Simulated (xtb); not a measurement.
Input for xtb:
```
$ xtb mol.xyz --gfn 0 --uhf 1 --gbsa acetonitrile --json

# file mol.xyz
2

Si    -0.00000000    -0.00000000    -0.52212322
N      0.00000000     0.00000000     1.04424644
```

Question: What does this run give for the partial charges in atom order, total energy?

Answer: 
partial charges in atom order: Si1 0.83, N2 -0.83
total energy: -9.234934 Ry
